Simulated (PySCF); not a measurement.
## Calculated NMR parameters of CC#C[C@@H]([SiH2]Cl)N([SiH3])[SiH3]

```
Formula                               : C4H12ClNSi3
SMILES                                : CC#C[C@@H]([SiH2]Cl)N([SiH3])[SiH3]
Point group of the computed structure : C1
Degrees of unsaturation               : 2
Carbon signals                        : 4
Proton signals                        : 5
```

Numbering as in the mapped SMILES `[CH3:1][C:2]#[C:3][C@@H:4]([SiH2:5][Cl:6])[N:7]([SiH3:8])[SiH3:9]`. Each H is labelled by its parent atom. Ha(Si5) is pro-R; Hb(Si5) is pro-S.

PySCF calculation with shielding tensors at PBE0/pcSseg-1 (GIAO) and geometry: GFN2-xTB; fast rotation and ring inversion assumed for equivalent nuclei, isolated molecule, a single conformation, non-relativistic.

Referencing at the same level of theory: $^{1}$H (31.72 ppm) and $^{13}$C (186.93 ppm) and $^{29}$Si (349.16 ppm) against TMS; $^{15}$N (267.73 ppm) vs NH3.

| carbon | δC, type | δH (multiplicity) | HMBC from (2–3 bonds) | span of the C tensor (ppm) |
| --- | --- | --- | --- | --- |
| C1 | 5.0, CH3 | 2.16 (s) | – | 23 |
| C2 | 94.2, C | – | H(C4), H(C1) | 238 |
| C3 | 82.4, C | – | Hb(Si5), Ha(Si5), H(C4), H(C1) | 258 |
| C4 | 41.7, CH | 3.57 (m) | Hb(Si5), Ha(Si5), H(Si8)/H(Si9) | 59 |

Other nuclei:
```
        atoms    nucleus                            environment  δ (ppm)  σ (ppm)
      Hb(Si5)    $^{1}$H  hydrogen on a silicon bonded to C, Cl     5.00    26.72
      Ha(Si5)    $^{1}$H  hydrogen on a silicon bonded to C, Cl     4.99    26.73
H(Si8)/H(Si9)    $^{1}$H      hydrogen on a silicon bonded to N     4.67    27.04
          Si5  $^{29}$Si           silicon bonded to C, Cl, 2 H    -32.8    382.0
      Si8/Si9  $^{29}$Si               silicon bonded to N, 3 H    -50.8    400.0
           N7   $^{15}$N             nitrogen bonded to C, 2 Si     -4.5    272.2
```

1. Carbon types of the structure: 2 × C, 1 × CH, 1 × CH3, leaving 8 H on heteroatoms.
2. δC 94.2, 82.4: alkyne carbon; the triple bond shields along its axis, which puts it between sp3 and sp2 carbons.
3. δC 41.7: propargylic sp3 CH bonded to N and Si; deshielded by the electronegative neighbour.
4. δC 5.0: propargylic methyl carbon; aliphatic region, no heteroatom directly attached.
5. δH 3.57: hydrogen on a propargylic sp3 CH bonded to N and Si; its carbon carries N, hence the downfield position.
6. δH 2.16: hydrogen on a propargylic methyl carbon.

Shifts are as computed. Against solution values, carbons near 30 ppm lie about +3 ppm off and those near 130 ppm about +5 ppm. Of 1309 compounds with measured shifts, 239 miss one by over three times the rms of a fit or turn the order of signals round; such compounds aren't used in these exercises. Experimental scales use liquid or dissolved standards, which lie at an offset from isolated NH3 (liquid NH3: subtract about 20 ppm). Multiplicities follow the n + 1 count of equivalent neighbours, as no J values were calculated; m marks all less simple cases, F and P coupling included.

Timing: the PBE0/pcSseg-1 NMR shielding run behind this (21 atoms in its input) took 67 s (wall time) on one thread of Arm Neoverse V1, with a peak memory of 1.1 GiB. The host was shared, so the time is rough.
